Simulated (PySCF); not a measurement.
PySCF job for C5H3N3, SMILES n1c(cncc1)C#N, PBE/def2-TZVP. Geometry: PBE0-D3(BJ)/def2-SVP.

```python
import numpy as np
from pyscf import gto, scf, dft, lo
from pyscf.data import radii

mol = gto.M(
    atom='''
    N     0.01714004   -3.15259490   -0.00000000
    C     0.04638294   -1.99489497    0.00000000
    C     0.03646309   -0.55515665   -0.00000000
    C    -1.18423696    0.13796461    0.00000000
    N    -1.22032495    1.46350055   -0.00000000
    C    -0.05299026    2.09732812   -0.00000000
    C     1.16204834    1.40398076    0.00000000
    N     1.20975687    0.07991579   -0.00000000
    H    -2.13524302   -0.40447154    0.00000000
    H    -0.07315049    3.19244067    0.00000000
    H     2.11638685    1.94094963   -0.00000001
    ''',
    basis='def2-TZVP',
    charge=0,
    spin=0,
    symmetry=True,
    max_memory=1600,
    verbose=4,
)
mf = dft.RKS(mol, xc='pbe').density_fit(auxbasis='def2-universal-jkfit')
mf.grids.level = 3
mf.conv_tol = 1e-10
mf.max_cycle = 100
mf.kernel()
mf.analyze()

dm = mf.make_rdm1()
dma, dmb = (dm[0], dm[1]) if dm.ndim == 3 else (dm / 2, dm / 2)
S, Zs, sl = mol.intor('int1e_ovlp'), mol.atom_charges(), mol.aoslice_by_atom()[:, 2:]
def atom_sum(d, blocks=sl):
    return np.array([d[p0:p1].sum() for p0, p1 in blocks])
pop = {'Mulliken': (atom_sum(np.diag(dma @ S)), atom_sum(np.diag(dmb @ S)))}
for name, c in (('lowdin', lo.orth_ao(mol, 'lowdin', pre_orth_ao=None)), ('meta_lowdin', lo.orth_ao(mol, 'meta_lowdin'))):
    c = S @ c
    pop[name] = (atom_sum(np.diag(c.T @ dma @ c)), atom_sum(np.diag(c.T @ dmb @ c)))
orbo = mf.mo_coeff[:, mf.mo_occ > 0]
c = S @ lo.vec_lowdin(lo.iao.iao(mol, orbo), S)
ref = lo.iao.reference_mol(mol).aoslice_by_atom()[:, 2:]
pop['IAO'] = (atom_sum(np.diag(c.T @ dma @ c), ref), atom_sum(np.diag(c.T @ dmb @ c), ref))
for name, (a, b) in pop.items():
    print(name, 'charges', (Zs - a - b).round(4), 'spin', (a - b).round(4))
PS, RS = (dma + dmb) @ S, (dma - dmb) @ S
mayer = np.array([[(PS[a:b, c:d] * PS[c:d, a:b].T + RS[a:b, c:d] * RS[c:d, a:b].T).sum() for c, d in sl] for a, b in sl])
c = S @ lo.orth_ao(mol, 'lowdin', pre_orth_ao=None)
wa, wb = c.T @ dma @ c, c.T @ dmb @ c
wiberg = np.array([[2 * (wa[a:b, e:f]**2 + wb[a:b, e:f]**2).sum() for e, f in sl] for a, b in sl])
for i in range(mol.natm):
    for j in range(i):
        if max(mayer[i, j], wiberg[i, j]) > 0.1:
            print(f'bond order {mol.atom_symbol(j)}{j + 1}-{mol.atom_symbol(i)}{i + 1}: Mayer {mayer[i, j]:.3f}, Wiberg (Lowdin) {wiberg[i, j]:.3f}')
# multipoles about the centre of nuclear charge
Zn = np.array([gto.charge(mol.atom_pure_symbol(i)) for i in range(mol.natm)])
O = Zn @ mol.atom_coords() / Zn.sum()
R = mol.atom_coords() - O
with mol.with_common_orig(O):
    r, rr = mol.intor('int1e_r'), mol.intor('int1e_rr').reshape(3, 3, mol.nao, mol.nao)
dip = (Zs @ R - np.einsum('xij,ij->x', r, dma + dmb)) * 2.541746473
q2 = np.einsum('a,ax,ay->xy', Zs, R, R) - np.einsum('xyij,ij->xy', rr, dma + dmb)
quad = (1.5 * q2 - 0.5 * np.trace(q2) * np.eye(3)) * 1.3450342
print('dipole / D', dip.round(4), 'traceless quadrupole (Buckingham) / D A', quad.round(4))
# charges fitted to the electrostatic potential on shells of 1.4 to 2.0 van der Waals radii
rv = radii.VDW[Zn]
leb = dft.LebedevGrid.MakeAngularGrid(50)[:, :3]
pts = np.vstack([p for s in (1.4, 1.6, 1.8, 2.0) for i in range(mol.natm) for p in [mol.atom_coord(i) + s * rv[i] * leb]
                 for p in [p[(np.linalg.norm(p[:, None] - mol.atom_coords(), axis=2) >= s * rv - 1e-6).all(1)]]])
A = 1 / np.linalg.norm(pts[:, None] - mol.atom_coords(), axis=2)
V = A @ Zs - np.hstack([np.einsum('gij,ij->g', mol.intor('int1e_grids', grids=p), dma + dmb) for p in np.array_split(pts, 40)])
n = mol.natm
esp = np.linalg.solve(np.block([[A.T @ A, np.ones((n, 1))], [np.ones((1, n)), np.zeros((1, 1))]]), np.r_[A.T @ V, mol.charge])[:n]
print('ESP charges', esp.round(4))
```

Output:

```
PySCF version 2.14.0

[INPUT] verbose = 4
[INPUT] num. atoms = 11
[INPUT] num. electrons = 54
[INPUT] charge = 0
[INPUT] spin (= nelec alpha-beta = 2S) = 0
[INPUT] symmetry True subgroup None
[INPUT] Mole.unit = angstrom
[INPUT] Symbol           X                Y                Z      unit          X                Y                Z       unit  Magmom
[INPUT]  1 N      0.017140040000  -3.152594900000   0.000000000000 AA    0.032389981364  -5.957540942701   0.000000000000 Bohr   0.0
[INPUT]  2 C      0.046382940000  -1.994894970000   0.000000000000 AA    0.087651053452  -3.769805140572   0.000000000000 Bohr   0.0
[INPUT]  3 C      0.036463090000  -0.555156650000   0.000000000000 AA    0.068905253755  -1.049094024731   0.000000000000 Bohr   0.0
[INPUT]  4 C     -1.184236960000   0.137964610000   0.000000000000 AA   -2.237883520988   0.260715327782   0.000000000000 Bohr   0.0
[INPUT]  5 N     -1.220324950000   1.463500550000   0.000000000000 AA   -2.306079938474   2.765615222650   0.000000000000 Bohr   0.0
[INPUT]  6 C     -0.052990260000   2.097328120000   0.000000000000 AA   -0.100137078669   3.963375740149   0.000000000000 Bohr   0.0
[INPUT]  7 C      1.162048340000   1.403980760000   0.000000000000 AA    2.195953106105   2.653139120559   0.000000000000 Bohr   0.0
[INPUT]  8 N      1.209756870000   0.079915790000   0.000000000000 AA    2.286109161611   0.151018956128   0.000000000000 Bohr   0.0
[INPUT]  9 H     -2.135243020000  -0.404471540000   0.000000000000 AA   -4.035024517189  -0.764340435781   0.000000000000 Bohr   0.0
[INPUT] 10 H     -0.073150490000   3.192440670000   0.000000000000 AA   -0.138234391978   6.032838535223   0.000000000000 Bohr   0.0
[INPUT] 11 H      2.116386850000   1.940949630000  -0.000000010000 AA    3.999391520131   3.667863222276  -0.000000018897 Bohr   0.0

nuclear repulsion = 306.647458303524
point group symmetry = Cs
symmetry origin: [-1.39979710e-09  2.09969569e-09 -3.49949282e-10]
symmetry axis x: [ 1.00000000e+00 -1.72161231e-09 -4.57408548e-10]
symmetry axis y: [-1.72161231e-09 -1.00000000e+00  1.19228178e-10]
symmetry axis z: [4.57408548e-10 1.19228210e-10 1.00000000e+00]
num. orbitals of irrep A' = 183
num. orbitals of irrep A" = 83
number of shells = 100
number of NR pGTOs = 392
number of NR cGTOs = 266
basis = def2-TZVP
ecp = {}


[settings echo left out]
init E= -357.444391278798
HOMO (A') = -0.285024136816673  LUMO (A") = -0.145437951850984  gap/eV = 3.79833
cycle= 1 E= -356.207646445255  delta_E= 1.24  |g|= 0.491  |ddm|= 3.08
HOMO (A') = -0.202776012084283  LUMO (A") = -0.101833800365715  gap/eV = 2.74678
cycle= 2 E= -355.883875494217  delta_E= 0.324  |g|= 1.27  |ddm|= 2.94
HOMO (A') = -0.216276350015043  LUMO (A") = -0.108719103175771  gap/eV = 2.92678
cycle= 3 E= -356.244942630217  delta_E= -0.361  |g|= 0.282  |ddm|= 2.34
HOMO (A') = -0.245330650010295  LUMO (A") = -0.131434806951572  gap/eV = 3.09926
cycle= 4 E= -356.261214935677  delta_E= -0.0163  |g|= 0.107  |ddm|= 0.32
HOMO (A') = -0.240229376276773  LUMO (A") = -0.127550479162631  gap/eV = 3.06615
cycle= 5 E= -356.263308883419  delta_E= -0.00209  |g|= 0.0412  |ddm|= 0.109
HOMO (A') = -0.23974222741866  LUMO (A") = -0.126251420634381  gap/eV = 3.08824
cycle= 6 E= -356.263654435947  delta_E= -0.000346  |g|= 0.0116  |ddm|= 0.0408
HOMO (A') = -0.24005024889869  LUMO (A") = -0.12632054468481  gap/eV = 3.09474
cycle= 7 E= -356.263676253467  delta_E= -2.18e-05  |g|= 0.0066  |ddm|= 0.0142
HOMO (A') = -0.239934323805024  LUMO (A") = -0.126447449828495  gap/eV = 3.08814
cycle= 8 E= -356.26368737585  delta_E= -1.11e-05  |g|= 0.00117  |ddm|= 0.0071
HOMO (A') = -0.239915976485918  LUMO (A") = -0.126442249650476  gap/eV = 3.08778
cycle= 9 E= -356.263687608945  delta_E= -2.33e-07  |g|= 0.000561  |ddm|= 0.00105
HOMO (A') = -0.239922291023859  LUMO (A") = -0.126434934703346  gap/eV = 3.08815
cycle= 10 E= -356.263687688339  delta_E= -7.94e-08  |g|= 7.67e-05  |ddm|= 0.000636
HOMO (A') = -0.239927356914443  LUMO (A") = -0.126438172795836  gap/eV = 3.08820
cycle= 11 E= -356.26368768823  delta_E= 1.09e-10  |g|= 7.71e-05  |ddm|= 0.000116
HOMO (A') = -0.239926398729715  LUMO (A") = -0.126437153216725  gap/eV = 3.08820
cycle= 12 E= -356.263687689588  delta_E= -1.36e-09  |g|= 1.51e-05  |ddm|= 7.13e-05
HOMO (A') = -0.239926011736564  LUMO (A") = -0.12643684660058  gap/eV = 3.08820
cycle= 13 E= -356.263687689639  delta_E= -5.04e-11  |g|= 5.16e-06  |ddm|= 1.57e-05
HOMO (A') = -0.239925738897576  LUMO (A") = -0.12643685278414  gap/eV = 3.08819
Extra cycle  E= -356.263687689622  delta_E= 1.66e-11  |g|= 1e-05  |ddm|= 9.59e-06
converged SCF energy = -356.263687689622
**** SCF Summaries ****
Total Energy =                        -356.263687689622259
Nuclear Repulsion Energy =             306.647458303523592
One-electron Energy =                -1088.134340070412009
Two-electron Energy =                  425.223194077266157
Two-electron Coulomb Energy =          473.713917491214659
DFT Exchange-Correlation Energy =      -48.490723413948530
[...]
pop of  3 C 4py           0.00135
pop of  3 C 4pz           0.00005
pop of  3 C 3dxy          0.00309
pop of  3 C 3dyz          0.00124
pop of  3 C 3dz^2         0.00193
pop of  3 C 3dxz          0.00052
pop of  3 C 3dx2-y2       0.00186
pop of  3 C 4dxy          0.00053
pop of  3 C 4dyz          0.00007
pop of  3 C 4dz^2         0.00018
pop of  3 C 4dxz          0.00009
pop of  3 C 4dx2-y2       0.00056
pop of  3 C 4f-3          0.00101
pop of  3 C 4f-2          0.00004
pop of  3 C 4f-1          0.00063
pop of  3 C 4f+0          0.00036
pop of  3 C 4f+1          0.00061
pop of  3 C 4f+2          0.00003
pop of  3 C 4f+3          0.00015
pop of  4 N 1s            1.99989
pop of  4 N 2s            1.38233
pop of  4 N 3s            0.00990
pop of  4 N 4s            0.00044
pop of  4 N 5s            0.00003
pop of  4 N 2px           1.47656
pop of  4 N 2py           1.22384
pop of  4 N 2pz           1.07086
pop of  4 N 3px           0.00822
pop of  4 N 3py           0.00691
pop of  4 N 3pz           0.00047
pop of  4 N 4px           0.00046
pop of  4 N 4py           0.00035
pop of  4 N 4pz           0.00005
pop of  4 N 3dxy          0.00205
pop of  4 N 3dyz          0.00092
pop of  4 N 3dz^2         0.00370
pop of  4 N 3dxz          0.00204
pop of  4 N 3dx2-y2       0.00349
pop of  4 N 4dxy          0.00016
pop of  4 N 4dyz          0.00006
pop of  4 N 4dz^2         0.00035
pop of  4 N 4dxz          0.00006
pop of  4 N 4dx2-y2       0.00019
pop of  4 N 4f-3          0.00085
pop of  4 N 4f-2          0.00004
pop of  4 N 4f-1          0.00022
pop of  4 N 4f+0          0.00013
pop of  4 N 4f+1          0.00021
pop of  4 N 4f+2          0.00001
pop of  4 N 4f+3          0.00015
pop of  5 C 1s            1.99985
pop of  5 C 2s            0.98634
pop of  5 C 3s            0.00547
pop of  5 C 4s            0.00097
pop of  5 C 5s            0.00015
pop of  5 C 2px           0.95320
pop of  5 C 2py           1.09518
pop of  5 C 2pz           0.93529
pop of  5 C 3px           0.01174
pop of  5 C 3py           0.00438
pop of  5 C 3pz           0.00108
pop of  5 C 4px           0.00094
pop of  5 C 4py           0.00120
pop of  5 C 4pz           0.00007
pop of  5 C 3dxy          0.00282
pop of  5 C 3dyz          0.00102
pop of  5 C 3dz^2         0.00190
pop of  5 C 3dxz          0.00074
pop of  5 C 3dx2-y2       0.00202
pop of  5 C 4dxy          0.00018
pop of  5 C 4dyz          0.00007
pop of  5 C 4dz^2         0.00019
pop of  5 C 4dxz          0.00007
pop of  5 C 4dx2-y2       0.00084
pop of  5 C 4f-3          0.00108
pop of  5 C 4f-2          0.00001
pop of  5 C 4f-1          0.00072
pop of  5 C 4f+0          0.00035
pop of  5 C 4f+1          0.00049
pop of  5 C 4f+2          0.00004
pop of  5 C 4f+3          0.00015
pop of  6 C 1s            1.99985
pop of  6 C 2s            0.98379
pop of  6 C 3s            0.00547
pop of  6 C 4s            0.00096
pop of  6 C 5s            0.00015
pop of  6 C 2px           1.09466
pop of  6 C 2py           0.95155
pop of  6 C 2pz           0.94450
pop of  6 C 3px           0.00610
pop of  6 C 3py           0.01003
pop of  6 C 3pz           0.00105
pop of  6 C 4px           0.00089
pop of  6 C 4py           0.00126
pop of  6 C 4pz           0.00009
pop of  6 C 3dxy          0.00290
pop of  6 C 3dyz          0.00127
pop of  6 C 3dz^2         0.00193
pop of  6 C 3dxz          0.00055
pop of  6 C 3dx2-y2       0.00194
pop of  6 C 4dxy          0.00056
pop of  6 C 4dyz          0.00007
pop of  6 C 4dz^2         0.00019
pop of  6 C 4dxz          0.00007
pop of  6 C 4dx2-y2       0.00046
pop of  6 C 4f-3          0.00108
pop of  6 C 4f-2          0.00003
pop of  6 C 4f-1          0.00060
pop of  6 C 4f+0          0.00036
pop of  6 C 4f+1          0.00062
pop of  6 C 4f+2          0.00002
pop of  6 C 4f+3          0.00015
pop of  7 N 1s            1.99989
pop of  7 N 2s            1.38852
pop of  7 N 3s            0.00986
pop of  7 N 4s            0.00039
pop of  7 N 5s            0.00004
pop of  7 N 2px           1.46128
pop of  7 N 2py           1.22876
pop of  7 N 2pz           1.07144
pop of  7 N 3px           0.00774
pop of  7 N 3py           0.00625
pop of  7 N 3pz           0.00080
pop of  7 N 4px           0.00055
pop of  7 N 4py           0.00036
pop of  7 N 4pz           0.00007
pop of  7 N 3dxy          0.00220
pop of  7 N 3dyz          0.00092
pop of  7 N 3dz^2         0.00372
pop of  7 N 3dxz          0.00198
pop of  7 N 3dx2-y2       0.00330
pop of  7 N 4dxy          0.00016
pop of  7 N 4dyz          0.00006
pop of  7 N 4dz^2         0.00036
pop of  7 N 4dxz          0.00007
pop of  7 N 4dx2-y2       0.00022
pop of  7 N 4f-3          0.00079
pop of  7 N 4f-2          0.00004
pop of  7 N 4f-1          0.00023
pop of  7 N 4f+0          0.00013
pop of  7 N 4f+1          0.00019
pop of  7 N 4f+2          0.00002
pop of  7 N 4f+3          0.00016
pop of  8 H 1s            0.84592
pop of  8 H 2s            0.00606
pop of  8 H 3s            0.00340
pop of  8 H 2px           0.00078
pop of  8 H 2py           0.00026
pop of  8 H 2pz           0.00012
pop of  9 H 1s            0.85312
pop of  9 H 2s            0.00601
pop of  9 H 3s            0.00322
pop of  9 H 2px           0.00018
pop of  9 H 2py           0.00082
pop of  9 H 2pz           0.00013
pop of  10 H 1s           0.85178
pop of  10 H 2s           0.00603
pop of  10 H 3s           0.00324
pop of  10 H 2px          0.00076
pop of  10 H 2py          0.00024
pop of  10 H 2pz          0.00012
 [note: PySCF takes these on meta-Lowdin orbitals]
 ** Mulliken atomic charges  **
charge of    0N =     -0.17747
charge of    1C =      0.09756
charge of    2C =      0.06978
charge of    3C =     -0.00054
charge of    4N =     -0.19493
charge of    5C =     -0.00856
charge of    6C =     -0.01316
charge of    7N =     -0.19049
charge of    8H =      0.14345
charge of    9H =      0.13652
charge of   10H =      0.13783
Dipole moment(X, Y, Z, Debye): -0.00294,  4.04194, -0.00000
Mulliken charges [ 0.0939 -0.3017  0.2365 -0.0895 -0.1325 -0.0274 -0.0379 -0.1449  0.1425
  0.1319  0.129 ] spin [0. 0. 0. 0. 0. 0. 0. 0. 0. 0. 0.]
lowdin charges [ 0.1027 -0.1495 -0.2339 -0.1548  0.1745 -0.1992 -0.201   0.2143  0.1538
  0.1461  0.147 ] spin [0. 0. 0. 0. 0. 0. 0. 0. 0. 0. 0.]
meta_lowdin charges [-0.1775  0.0976  0.0698 -0.0005 -0.1949 -0.0086 -0.0132 -0.1905  0.1435
  0.1365  0.1378] spin [0. 0. 0. 0. 0. 0. 0. 0. 0. 0. 0.]
IAO charges [-0.2018  0.1359  0.0677 -0.0138 -0.2266 -0.0243 -0.0289 -0.2204  0.1751
  0.168   0.1693] spin [0. 0. 0. 0. 0. 0. 0. 0. 0. 0. 0.]
bond order N1-C2: Mayer 3.084, Wiberg (Lowdin) 3.271
bond order N1-C3: Mayer 0.012, Wiberg (Lowdin) 0.239
bond order C2-C3: Mayer 1.008, Wiberg (Lowdin) 1.244
bond order C2-C4: Mayer 0.032, Wiberg (Lowdin) 0.211
bond order C3-C4: Mayer 1.340, Wiberg (Lowdin) 1.453
bond order C3-N5: Mayer 0.012, Wiberg (Lowdin) 0.205
bond order C4-N5: Mayer 1.520, Wiberg (Lowdin) 1.800
bond order C3-C6: Mayer 0.091, Wiberg (Lowdin) 0.132
bond order C4-C6: Mayer 0.038, Wiberg (Lowdin) 0.318
bond order N5-C6: Mayer 1.496, Wiberg (Lowdin) 1.789
bond order C3-C7: Mayer 0.022, Wiberg (Lowdin) 0.312
bond order C4-C7: Mayer 0.098, Wiberg (Lowdin) 0.140
bond order N5-C7: Mayer 0.022, Wiberg (Lowdin) 0.207
bond order C6-C7: Mayer 1.376, Wiberg (Lowdin) 1.576
bond order C2-N8: Mayer 0.020, Wiberg (Lowdin) 0.190
bond order C3-N8: Mayer 1.408, Wiberg (Lowdin) 1.667
bond order C4-N8: Mayer 0.020, Wiberg (Lowdin) 0.187
bond order C6-N8: Mayer 0.016, Wiberg (Lowdin) 0.210
bond order C7-N8: Mayer 1.527, Wiberg (Lowdin) 1.802
bond order C4-H9: Mayer 0.954, Wiberg (Lowdin) 0.835
bond order C6-H10: Mayer 0.947, Wiberg (Lowdin) 0.844
bond order C7-H11: Mayer 0.949, Wiberg (Lowdin) 0.842
dipole / D [-2.9000e-03  4.0419e+00 -0.0000e+00] traceless quadrupole (Buckingham) / D A [[ 3.3819  8.804  -0.    ]
 [ 8.804  -7.6456 -0.    ]
 [-0.     -0.      4.2637]]
ESP charges [-0.326   0.0703  0.4818  0.0873 -0.423   0.1986  0.0491 -0.4087  0.0977
  0.0686  0.1044]
```

The run converged.
